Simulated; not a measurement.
A short molecular-dynamics run on C$_{5}$H$_{4}$FN (`Fc1cccnc1`).

```yaml
crystal:
  periodic: [false, false, false]
  atoms:
    - {symbol: F, position_ang: [-0.548209, -2.501770, -0.214984]}
    - {symbol: C, position_ang: [-0.267153, -1.196811, -0.174567]}
    - {symbol: C, position_ang: [0.003851, -0.587959, 1.032043]}
    - {symbol: C, position_ang: [0.287648, 0.767487, 1.004741]}
    - {symbol: C, position_ang: [0.283997, 1.428553, -0.214782]}
    - {symbol: N, position_ang: [0.020913, 0.828615, -1.370152]}
    - {symbol: C, position_ang: [-0.251561, -0.468665, -1.351399]}
    - {symbol: H, position_ang: [-0.009525, -1.161908, 1.950560]}
    - {symbol: H, position_ang: [0.509050, 1.304645, 1.918982]}
    - {symbol: H, position_ang: [0.503094, 2.490806, -0.264103]}
    - {symbol: H, position_ang: [-0.466803, -0.959894, -2.295839]}
basis:
  gaussian: {orbitals: "6-31G*"}
hamiltonian: {xc: {name: r2SCAN}}
md: {timestep: 1 fs, n_steps: 20, ensemble: nvt_nose_hoover, temperature: 700, initial_velocities: maxwell_boltzmann, seed: 753}
```

```sh
$ dft run in.yaml --threads 4 --pin off --events-out ev --progress --plain --max-ram 10444MiB
```

```
step  time (fs)  potential energy (eV)  kinetic (eV)  T (K)  conserved (eV)
   0        0.0             -9451.3145        0.8143    700      -9450.5002
   1        1.0             -9451.1760        0.6857    589      -9450.4903
   2        2.0             -9450.9527        0.4818    414      -9450.4709
   3        3.0             -9450.9104        0.4337    373      -9450.4768
   4        4.0             -9450.9772        0.4856    417      -9450.4918
   5        5.0             -9450.9357        0.4452    383      -9450.4907
   6        6.0             -9450.7778        0.2965    255      -9450.4818
   7        7.0             -9450.6337        0.1604    138      -9450.4739
   8        8.0             -9450.6270        0.1555    134      -9450.4721
   9        9.0             -9450.7791        0.2984    256      -9450.4816
  10       10.0             -9450.9476        0.4541    390      -9450.4947
  11       11.0             -9450.9490        0.4570    393      -9450.4937
  12       12.0             -9450.8140        0.3404    293      -9450.4757
  13       13.0             -9450.7947        0.3254    280      -9450.4718
  14       14.0             -9450.9449        0.4600    395      -9450.4880
  15       15.0             -9451.0425        0.5529    475      -9450.4935
  16       16.0             -9450.9873        0.5053    434      -9450.4866
  17       17.0             -9450.8685        0.3954    340      -9450.4785
  18       18.0             -9450.8124        0.3447    296      -9450.4737
  19       19.0             -9450.8898        0.4189    360      -9450.4775
  20       20.0             -9451.0378        0.5554    477      -9450.4900
```

Velocities are drawn at the set temperature; a run this short doesn't reach equilibrium.

Frames (Å, forces in eV/Å):

```xyz
11
time=0.0 fs
F    -0.548   -2.502   -0.215   -0.106   -0.496   -0.011
C    -0.267   -1.197   -0.175   -0.019   -0.068   -0.037
C     0.004   -0.588    1.032    0.011   -0.141    0.351
C     0.288    0.767    1.005    0.074    0.182    0.307
C     0.284    1.429   -0.215    0.083    0.316    0.135
N     0.021    0.829   -1.370    0.000    0.359   -0.640
C    -0.252   -0.469   -1.351   -0.074   -0.228   -0.220
H    -0.010   -1.162    1.951   -0.004   -0.091    0.126
H     0.509    1.305    1.919    0.035    0.080    0.155
H     0.503    2.491   -0.264    0.032    0.162   -0.021
H    -0.467   -0.960   -2.296   -0.033   -0.074   -0.144
11
time=1.0 fs
F    -0.548   -2.503   -0.214   -0.131   -0.562    0.024
C    -0.270   -1.199   -0.168   -0.036    0.022   -0.613
C     0.007   -0.590    1.033   -0.012    0.415   -0.667
C     0.292    0.761    1.001   -0.381   -0.159   -1.313
C     0.275    1.439   -0.210    0.446    0.683   -0.262
N     0.026    0.822   -1.368    0.034    0.948   -0.457
C    -0.255   -0.467   -1.358    0.258    0.137    1.358
H    -0.004   -1.128    1.935   -0.023   -0.819    1.174
H     0.476    1.285    1.875    0.469    1.008    1.865
H     0.531    2.524   -0.280   -0.287   -0.829    0.135
H    -0.443   -0.914   -2.291   -0.337   -0.845   -1.243
11
time=2.0 fs
F    -0.549   -2.504   -0.213   -0.152   -0.606    0.057
C    -0.273   -1.200   -0.163   -0.059    0.045   -1.124
C     0.010   -0.592    1.032   -0.040    0.698   -1.289
C     0.297    0.754    0.997   -0.633   -0.192   -2.333
C     0.266    1.449   -0.206    0.761    0.720   -0.641
N     0.032    0.817   -1.366    0.057    1.485   -0.274
C    -0.259   -0.466   -1.363    0.460    0.300    2.406
H     0.001   -1.103    1.931   -0.036   -1.273    1.828
H     0.447    1.275    1.850    0.699    1.610    2.986
H     0.557    2.549   -0.294   -0.548   -1.445    0.277
H    -0.422   -0.875   -2.297   -0.508   -1.343   -1.894
11
time=3.0 fs
F    -0.549   -2.505   -0.212   -0.169   -0.624    0.082
C    -0.276   -1.202   -0.158   -0.086   -0.004   -1.540
C     0.013   -0.593    1.031   -0.075    0.445   -0.997
C     0.301    0.748    0.990   -0.584    0.664   -1.782
C     0.258    1.460   -0.202    0.989    0.426   -0.961
N     0.038    0.812   -1.364    0.052    1.918   -0.126
C    -0.262   -0.464   -1.366    0.470    0.073    2.312
H     0.005   -1.089    1.944   -0.041   -1.195    1.579
H     0.424    1.281    1.852    0.633    1.292    2.566
H     0.577    2.560   -0.305   -0.708   -1.645    0.381
H    -0.406   -0.850   -2.322   -0.481   -1.351   -1.514
11
time=4.0 fs
F    -0.550   -2.507   -0.211   -0.182   -0.619    0.097
C    -0.279   -1.204   -0.155   -0.109   -0.095   -1.841
C     0.015   -0.594    1.030   -0.112   -0.170    0.030
C     0.304    0.741    0.983   -0.423    2.083   -0.135
C     0.251    1.472   -0.199    1.105   -0.176   -1.175
N     0.043    0.809   -1.362    0.011    2.201   -0.037
C    -0.264   -0.463   -1.367    0.383   -0.369    1.327
H     0.010   -1.087    1.973   -0.038   -0.721    0.586
H     0.408    1.299    1.880    0.456    0.324    1.059
H     0.591    2.555   -0.313   -0.742   -1.434    0.431
H    -0.395   -0.838   -2.361   -0.348   -1.023   -0.342
11
time=5.0 fs
F    -0.550   -2.509   -0.210   -0.194   -0.601    0.099
C    -0.283   -1.206   -0.153   -0.117   -0.181   -2.008
C     0.018   -0.595    1.028   -0.137   -0.750    1.136
C     0.307    0.737    0.975   -0.340    3.283    1.465
C     0.244    1.483   -0.197    1.081   -1.094   -1.246
N     0.049    0.807   -1.361   -0.071    2.311   -0.017
C    -0.267   -0.461   -1.368    0.323   -0.730    0.211
H     0.014   -1.092    2.007   -0.034   -0.193   -0.531
H     0.396    1.320    1.917    0.338   -0.589   -0.416
H     0.597    2.537   -0.317   -0.623   -0.809    0.412
H    -0.387   -0.835   -2.403   -0.226   -0.647    0.894
11
time=6.0 fs
F    -0.551   -2.511   -0.208   -0.206   -0.578    0.088
C    -0.286   -1.208   -0.152   -0.097   -0.218   -2.025
C     0.021   -0.597    1.027   -0.147   -1.047    1.849
C     0.310    0.735    0.968   -0.365    3.895    2.522
C     0.238    1.493   -0.196    0.904   -2.297   -1.177
N     0.055    0.807   -1.359   -0.187    2.256   -0.061
C    -0.269   -0.460   -1.368    0.328   -0.883   -0.562
H     0.017   -1.098    2.036   -0.029    0.180   -1.340
H     0.388    1.336    1.951    0.298   -1.137   -1.368
H     0.598    2.510   -0.316   -0.345    0.191    0.322
H    -0.382   -0.839   -2.437   -0.154   -0.362    1.752
11
time=7.0 fs
F    -0.552   -2.514   -0.207   -0.220   -0.560    0.063
C    -0.289   -1.210   -0.154   -0.041   -0.177   -1.890
C     0.023   -0.600    1.027   -0.145   -1.016    2.025
C     0.313    0.736    0.963   -0.470    3.910    3.062
C     0.234    1.502   -0.195    0.643   -3.531   -1.021
N     0.060    0.809   -1.357   -0.326    2.070   -0.159
C    -0.271   -0.460   -1.368    0.389   -0.845   -0.889
H     0.021   -1.103    2.052   -0.023    0.352   -1.716
H     0.382    1.340    1.971    0.305   -1.330   -1.806
H     0.595    2.486   -0.313    0.014    1.314    0.191
H    -0.377   -0.846   -2.455   -0.126   -0.187    2.141
11
time=8.0 fs
F    -0.553   -2.517   -0.206   -0.234   -0.548    0.023
C    -0.293   -1.212   -0.156    0.051   -0.052   -1.614
C     0.026   -0.603    1.029   -0.139   -0.689    1.663
C     0.315    0.740    0.961   -0.624    3.414    3.184
C     0.229    1.508   -0.196    0.501   -4.233   -0.871
N     0.065    0.812   -1.356   -0.475    1.785   -0.303
C    -0.272   -0.461   -1.369    0.485   -0.663   -0.787
H     0.024   -1.104    2.052   -0.015    0.330   -1.657
H     0.379    1.332    1.975    0.335   -1.235   -1.812
H     0.592    2.474   -0.308    0.244    2.005    0.090
H    -0.374   -0.855   -2.451   -0.128   -0.115    2.084
11
time=9.0 fs
F    -0.554   -2.520   -0.205   -0.249   -0.536   -0.028
C    -0.296   -1.215   -0.160    0.171    0.141   -1.224
C     0.028   -0.607    1.033   -0.137   -0.110    0.790
C     0.317    0.747    0.961   -0.805    2.467    2.871
C     0.225    1.510   -0.197    0.666   -3.925   -0.787
N     0.070    0.816   -1.355   -0.626    1.430   -0.486
C    -0.273   -0.462   -1.371    0.606   -0.355   -0.255
H     0.027   -1.103    2.036   -0.005    0.113   -1.160
H     0.380    1.312    1.960    0.383   -0.859   -1.374
H     0.592    2.482   -0.302    0.155    1.792    0.077
H    -0.372   -0.864   -2.428   -0.159   -0.159    1.577
11
time=10.0 fs
F    -0.555   -2.524   -0.203   -0.260   -0.512   -0.086
C    -0.299   -1.217   -0.166    0.306    0.369   -0.759
C     0.030   -0.611    1.037   -0.145    0.671   -0.517
C     0.318    0.756    0.964   -1.005    1.122    1.999
C     0.222    1.509   -0.199    1.074   -2.786   -0.723
N     0.075    0.821   -1.354   -0.774    1.022   -0.698
C    -0.274   -0.463   -1.373    0.747    0.091    0.706
H     0.030   -1.100    2.009    0.010   -0.293   -0.256
H     0.384    1.284    1.933    0.457   -0.176   -0.393
H     0.593    2.507   -0.295   -0.192    0.840    0.119
H    -0.372   -0.876   -2.390   -0.218   -0.348    0.608
11
time=11.0 fs
F    -0.556   -2.527   -0.202   -0.263   -0.459   -0.148
C    -0.302   -1.219   -0.171    0.440    0.584   -0.261
C     0.032   -0.615    1.041   -0.165    1.520   -1.977
C     0.318    0.766    0.968   -1.221   -0.479    0.557
C     0.219    1.506   -0.202    1.491   -1.433   -0.591
N     0.079    0.827   -1.353   -0.914    0.580   -0.924
C    -0.274   -0.465   -1.375    0.896    0.652    1.929
H     0.033   -1.100    1.979    0.029   -0.796    0.839
H     0.392    1.254    1.902    0.571    0.757    1.102
H     0.592    2.539   -0.287   -0.563   -0.262    0.147
H    -0.374   -0.891   -2.345   -0.302   -0.665   -0.674
11
time=12.0 fs
F    -0.558   -2.531   -0.201   -0.255   -0.363   -0.208
C    -0.305   -1.220   -0.177    0.554    0.743    0.230
C     0.034   -0.617    1.043   -0.196    2.139   -2.995
C     0.317    0.776    0.973   -1.414   -1.914   -0.865
C     0.218    1.502   -0.205    1.760   -0.300   -0.358
N     0.082    0.833   -1.353   -1.043    0.126   -1.145
C    -0.274   -0.466   -1.375    1.008    1.137    2.860
H     0.036   -1.108    1.957    0.053   -1.133    1.592
H     0.406    1.232    1.881    0.698    1.587    2.508
H     0.586    2.569   -0.278   -0.797   -1.096    0.129
H    -0.379   -0.912   -2.308   -0.368   -0.926   -1.748
11
time=13.0 fs
F    -0.559   -2.535   -0.200   -0.234   -0.217   -0.262
C    -0.307   -1.221   -0.183    0.638    0.812    0.681
C     0.036   -0.617    1.043   -0.230    2.211   -3.015
C     0.316    0.784    0.977   -1.455   -2.574   -1.121
C     0.218    1.497   -0.208    1.848    0.477   -0.057
N     0.085    0.839   -1.354   -1.154   -0.313   -1.343
C    -0.272   -0.465   -1.373    1.001    1.212    2.812
H     0.040   -1.126    1.951    0.075   -1.012    1.488
H     0.427    1.224    1.885    0.716    1.748    2.691
H     0.573    2.589   -0.267   -0.864   -1.534    0.070
H    -0.387   -0.942   -2.286   -0.342   -0.809   -1.944
11
time=14.0 fs
F    -0.561   -2.540   -0.199   -0.202   -0.025   -0.307
C    -0.309   -1.221   -0.188    0.688    0.781    1.068
C     0.038   -0.616    1.040   -0.252    1.747   -2.141
C     0.312    0.790    0.980   -1.234   -2.370    0.033
C     0.219    1.493   -0.211    1.771    0.875    0.269
N     0.086    0.845   -1.356   -1.243   -0.709   -1.489
C    -0.270   -0.464   -1.368    0.850    0.784    1.745
H     0.044   -1.155    1.959    0.087   -0.451    0.636
H     0.454    1.233    1.914    0.509    1.165    1.411
H     0.551    2.594   -0.256   -0.781   -1.577   -0.014
H    -0.398   -0.980   -2.284   -0.194   -0.220   -1.212
11
time=15.0 fs
F    -0.563   -2.544   -0.198   -0.160    0.201   -0.338
C    -0.310   -1.221   -0.192    0.708    0.668    1.373
C     0.039   -0.613    1.036   -0.256    1.072   -0.982
C     0.308    0.794    0.983   -0.835   -1.820    1.524
C     0.222    1.490   -0.215    1.551    0.846    0.593
N     0.087    0.851   -1.359   -1.302   -1.040   -1.557
C    -0.267   -0.463   -1.362    0.622    0.147    0.323
H     0.050   -1.187    1.973    0.085    0.244   -0.379
H     0.486    1.254    1.957    0.148    0.355   -0.279
H     0.521    2.584   -0.245   -0.574   -1.220   -0.107
H    -0.412   -1.020   -2.293    0.014    0.547   -0.172
11
time=16.0 fs
F    -0.564   -2.548   -0.198   -0.111    0.444   -0.353
C    -0.311   -1.220   -0.195    0.703    0.509    1.583
C     0.040   -0.610    1.030   -0.244    0.463   -0.004
C     0.304    0.797    0.987   -0.417   -1.319    2.480
C     0.226    1.487   -0.217    1.209    0.332    0.887
N     0.088    0.856   -1.363   -1.327   -1.283   -1.520
C    -0.263   -0.461   -1.356    0.402   -0.384   -0.877
H     0.056   -1.217    1.983    0.071    0.803   -1.119
H     0.520    1.278    1.997   -0.215   -0.288   -1.524
H     0.486    2.562   -0.235   -0.272   -0.452   -0.196
H    -0.425   -1.054   -2.304    0.201    1.175    0.645
11
time=17.0 fs
F    -0.566   -2.552   -0.197   -0.059    0.684   -0.353
C    -0.311   -1.219   -0.197    0.681    0.343    1.693
C     0.041   -0.606    1.025   -0.222    0.027    0.640
C     0.299    0.798    0.994   -0.061   -0.949    2.744
C     0.232    1.485   -0.219    0.799   -0.590    1.113
N     0.087    0.860   -1.368   -1.311   -1.423   -1.363
C    -0.260   -0.459   -1.350    0.227   -0.702   -1.662
H     0.063   -1.240    1.982    0.053    1.126   -1.459
H     0.552    1.299    2.022   -0.500   -0.682   -2.163
H     0.448    2.536   -0.226    0.062    0.623   -0.264
H    -0.436   -1.078   -2.309    0.330    1.543    1.075
11
time=18.0 fs
F    -0.568   -2.556   -0.197   -0.004    0.908   -0.339
C    -0.310   -1.217   -0.198    0.647    0.206    1.700
C     0.042   -0.602    1.020   -0.199   -0.215    0.938
C     0.294    0.799    1.002    0.211   -0.691    2.440
C     0.237    1.482   -0.220    0.428   -1.521    1.236
N     0.085    0.863   -1.374   -1.254   -1.457   -1.089
C    -0.256   -0.458   -1.346    0.106   -0.816   -2.024
H     0.070   -1.252    1.968    0.038    1.195   -1.407
H     0.579    1.313    2.027   -0.681   -0.860   -2.290
H     0.411    2.516   -0.221    0.318    1.610   -0.298
H    -0.444   -1.087   -2.303    0.391    1.642    1.134
11
time=19.0 fs
F    -0.570   -2.559   -0.197    0.050    1.107   -0.311
C    -0.309   -1.215   -0.197    0.604    0.113    1.600
C     0.043   -0.598    1.016   -0.184   -0.239    0.887
C     0.289    0.799    1.013    0.375   -0.560    1.659
C     0.243    1.478   -0.220    0.181   -1.824    1.248
N     0.082    0.865   -1.381   -1.156   -1.400   -0.716
C    -0.252   -0.458   -1.343    0.045   -0.737   -1.968
H     0.078   -1.252    1.940    0.033    0.995   -0.973
H     0.599    1.320    2.010   -0.736   -0.829   -1.961
H     0.377    2.511   -0.218    0.415    1.897   -0.300
H    -0.449   -1.080   -2.286    0.373    1.477    0.836
11
time=20.0 fs
F    -0.572   -2.562   -0.197    0.104    1.279   -0.271
C    -0.308   -1.213   -0.195    0.551    0.059    1.388
C     0.043   -0.595    1.013   -0.183   -0.012    0.486
C     0.284    0.799    1.025    0.377   -0.626    0.393
C     0.250    1.472   -0.219    0.020   -1.241    1.152
N     0.079    0.866   -1.388   -1.023   -1.273   -0.268
C    -0.248   -0.458   -1.342    0.059   -0.440   -1.466
H     0.086   -1.243    1.903    0.048    0.508   -0.165
H     0.613    1.318    1.974   -0.614   -0.543   -1.138
H     0.347    2.525   -0.218    0.400    1.259   -0.276
H    -0.450   -1.059   -2.262    0.262    1.029    0.164
```

It took 36 s on 4 threads of an AMD EPYC 7B13 on a shared host, with 0.57 GiB of host memory at the peak.
